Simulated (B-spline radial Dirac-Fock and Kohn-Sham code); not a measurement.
Elastic and transport cross sections of roentgenium for electrons

The computed values come from a radial finite-basis atomic code: relativistic (Dirac) partial waves in the static field of the Dirac-Fock atom with Furness-McCarthy exchange, without polarisation or absorption potentials. σ_tr1 and σ_tr2 weight the cross section with 1 − P₁ and 1 − P₂ of cos θ; "backward" is the share scattered beyond 90°.

```
energy (eV)  σ (a₀²)  σ_tr1 (a₀²)  σ_tr2 (a₀²)  σ/σ_tr1  backward (%)
       1360     9.63         2.29         2.38     4.20            10
       1500     9.26         2.12         2.16     4.37           9.8
       2000     8.20         1.64         1.64     5.01           8.1
       2380     7.61         1.38         1.40     5.53           7.4
       2620     7.29         1.25         1.28     5.86           7.0
       2760     7.13         1.18         1.22     6.05           6.8
       3000     6.87         1.08         1.14     6.39           6.5
       3050     6.82         1.06         1.12     6.46           6.5
       5000     5.46        0.591        0.709     9.23           4.3
       7260     4.58        0.369        0.490     12.4           2.8
       7520     4.50        0.352        0.472     12.8           2.7
       7650     4.46        0.345        0.464     12.9           2.7
      10000     3.91        0.242        0.348     16.2           1.9
      11800        ?            ?            ?        ?             ?
      11900     3.58        0.191        0.286     18.7           1.6
      12700     3.46        0.175        0.265     19.8           1.4
      13700     3.33        0.157        0.243     21.1           1.3
      13800     3.32        0.156        0.241     21.3           1.3
      17400     2.94        0.113        0.182     26.0           1.0
      20000     2.73       0.0928        0.153     29.4          0.89
      21400     2.63       0.0844        0.141     31.2          0.84
      30000     2.19       0.0522       0.0912     41.9          0.61
```

Problem. Fill in the row for 11.8 keV.

Solution. σ = 3.59 a₀², σ_tr1 = 0.193 a₀², σ_tr2 = 0.289 a₀², σ/σ_tr1 = 18.6, backward 1.6 %. The ratio σ/σ_tr1 is roughly the number of elastic collisions that randomise the direction.
